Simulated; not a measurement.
Consider the substitution at a C–Si bond: `F[SiH2]C[SiH3]` + NH₃ → `NC[SiH2]F` + SiH₄.

Calculated with an electronic-structure code (gas phase, PBE0-D4/def2-TZVP geometries, no zero-point term in ΔE). CCSD(T)/CBS is the MP2 limit (def2-TZVPP, def2-QZVPP) plus CCSD(T) − MP2 in def2-TZVPP, frozen cores. This one scheme is used for every species. Each species was taken in one conformer, which may not be the lowest.

`F[SiH2]C[SiH3]`:

Z-matrix (Å, degrees):
```
Si
C 1 1.854
F 1 1.604 2 109.3
H 1 1.484 2 112.0 3 118.5
H 1 1.484 2 110.7 3 -118.3
Si 2 1.877 1 115.3 3 53.0
H 2 1.097 1 107.4 3 173.8
H 2 1.095 1 109.5 3 -70.4
H 6 1.488 2 109.9 1 52.6
H 6 1.485 2 110.5 1 -67.5
H 6 1.487 2 110.3 1 172.2
```

NH₃:

```xyz
4

N     0.210    0.185   -0.032
H     0.411   -0.487    0.697
H    -0.660    0.641    0.216
H     0.038   -0.339   -0.881
```

`NC[SiH2]F`:

Z-matrix (Å, degrees):
```
C
Si 1 1.870
N 1 1.462 2 105.0
H 1 1.099 2 112.8 3 126.6
H 1 1.094 2 107.8 3 -115.9
F 2 1.606 1 110.6 3 -170.3
H 2 1.482 1 110.9 3 70.1
H 2 1.487 1 109.6 3 -51.9
H 3 1.011 1 111.1 2 73.7
H 3 1.011 1 111.9 2 -166.2
```

SiH₄:

Z-matrix (Å, degrees):
```
Si
H 1 1.485
H 1 1.485 2 109.5
H 1 1.485 2 109.5 3 -120.0
H 1 1.485 2 109.5 3 120.0
```

```tsv
level	ΔE (kJ/mol)
SCS-MP2/def2-TZVPP	97.3
CCSD/CBS(def2)	100.2
```

Question: What does CCSD(T)/CBS give? (Estimate.)

Answer: Computed: +101.5 kJ/mol. The listed levels differ from it by -4.2, -1.3 kJ/mol.

Largest T1 diagnostic among the species: 0.011.

In def2-TZVPP, CCSD(T) changes the Hartree–Fock value by +10.4 kJ/mol (the triples alone add +1.3 kJ/mol) and MP2 changes it by +16.4 kJ/mol. The D4 term adds +4.8 kJ/mol with B3LYP and +2.7 kJ/mol with PBE0; it sums over pairs of atoms, weighted by their polarisabilities, and B3LYP, whose exchange is more repulsive, gets the larger term.

B3LYP here is the variant with VWN-RPA as its local correlation; programs differ in this.

CCSD(T)/CBS has its own doubt, a few kJ/mol and more with outer-core shells, so smaller differences from it don't rank the levels.

Wall times of runs on species here (4 to 11 atoms): PBE0-D4/def2-TZVPP single point (4 runs), 0.45 to 3.6 s each on 2 to 4 threads; PBE0-D4/def2-TZVP vibrational analysis (3 runs), 7.5 s to 2.5 min each on 2 threads; CCSD(T)/def2-QZVPP single point (2 runs), 10 to 12 s each on 2 threads; PBE0-D4/def2-TZVP relaxation (4 runs), 2 to 45 s each on 2 to 4 threads; MP2/def2-QZVPP single point (2 runs), 16 to 25 s each on 2 to 4 threads; CCSD(T)/def2-TZVPP single point (4 runs), 1 s to 1.9 min each on 2 to 4 threads. They ran on various AMD EPYC and Arm Neoverse processors (where recorded). Some hosts were shared with other jobs. The program was a development build.
